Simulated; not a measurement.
Program: an electronic-structure code. Geometries: PBE0-D4/def2-TZVP. ΔE: electronic, gas phase. CCSD(T)/CBS is the MP2 limit (def2-TZVPP, def2-QZVPP) plus CCSD(T) − MP2 in def2-TZVPP, frozen cores. This one scheme is used for every species. DFT in def2-TZVPP. One conformer a species, not always the lowest.

`F[SiH]([SiH3])[CH2][AlH2]` + CH₃OH → `CO[SiH](F)[SiH3]` + `[CH3][AlH2]`  (ligand exchange at the Si–C bond)

```json
{"level": "PBE0-D4", "ΔE (kJ/mol)": "-70.3"}
{"level": "ωB97M-V", "ΔE (kJ/mol)": "-81.9"}
{"level": "SCS-MP2/def2-TZVPP", "ΔE (kJ/mol)": "-93.2"}
{"level": "CCSD(T)/def2-TZVPP", "ΔE (kJ/mol)": "-85.1"}
```

(1) What does CCSD(T)/CBS give? (An estimate is asked.)

Largest T1 diagnostic among the species: 0.012.

Answers

(1) Computed: -83.1 kJ/mol. The listed levels differ from it by 12.8, 1.2, -10.1, -2.0 kJ/mol.

In def2-TZVPP, CCSD(T) changes the Hartree–Fock value by +36.3 kJ/mol (the triples alone add +5.3 kJ/mol) and MP2 changes it by +35.7 kJ/mol. The D4 term adds +9.1 kJ/mol with B3LYP and +4.8 kJ/mol with PBE0; it sums over pairs of atoms, weighted by their polarisabilities, and B3LYP, whose exchange is more repulsive, gets the larger term.

B3LYP here is the variant with VWN-RPA as its local correlation; programs differ in this.

CCSD(T)/CBS has its own doubt, a few kJ/mol and more with outer-core shells, so smaller differences from it don't rank the levels.

Wall times of runs on species here (6 to 13 atoms): PBE0-D4/def2-TZVPP single point (4 runs), 1.2 to 6 s each on 2 to 4 threads; CCSD(T)/def2-QZVPP single point (2 runs), 87 s to 6.2 min each on 2 threads. The processor was Arm Neoverse V1 (where recorded). Some hosts were shared, so the times are rough. The program was a development build.
